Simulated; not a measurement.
The numbers below are computed, except where a source is named.
Polarisability of the radon ion Rn+, [Hg] 6p5, at imaginary frequency. Code: a radial shooting solver on a logarithmic mesh with Libxc functionals. Model: non-relativistic Kohn-Sham, LB94 model potential, spin-polarised, spherical densities, point nucleus; open shells are filled with parallel spins first (spin-orbit coupling, left out, can overturn this in heavy ions); relativity is left out, which matters for an element this heavy. Response by self-consistent Sternheimer equations with the Hartree and adiabatic LDA kernel.

| w (hartree) | alpha1(iw) (bohr^3) |
|---|---|
| 0.00266 | 22.94 |
| 0.0143 | 22.93 |
| 0.0360 | 22.84 |
| 0.0697 | 22.57 |
| 0.118 | 21.89 |
| 0.186 | 20.53 |
| 0.280 | 18.17 |
| 0.413 | 14.80 |
| 0.605 | 10.87 |
| 0.892 | 7.193 |
| 1.35 | 4.351 |
| 2.12 | 2.427 |
| 3.59 | 1.190 |
| 6.94 | 0.4458 |
| 17.5 | 0.1050 |

Static values: alpha1 = 22.94 bohr^3 (3.400 angstrom^3; uncoupled 39.59). C6 = 235.1, triple-dipole C9 = 3852 atomic units. One-pole (London) frequency 4 C6 / (3 alpha1^2) = 0.595 hartree, against 0.763 for minus the highest occupied eigenvalue.

Cost: the run behind this took 2.3 s of wall time on one thread (processor not recorded).
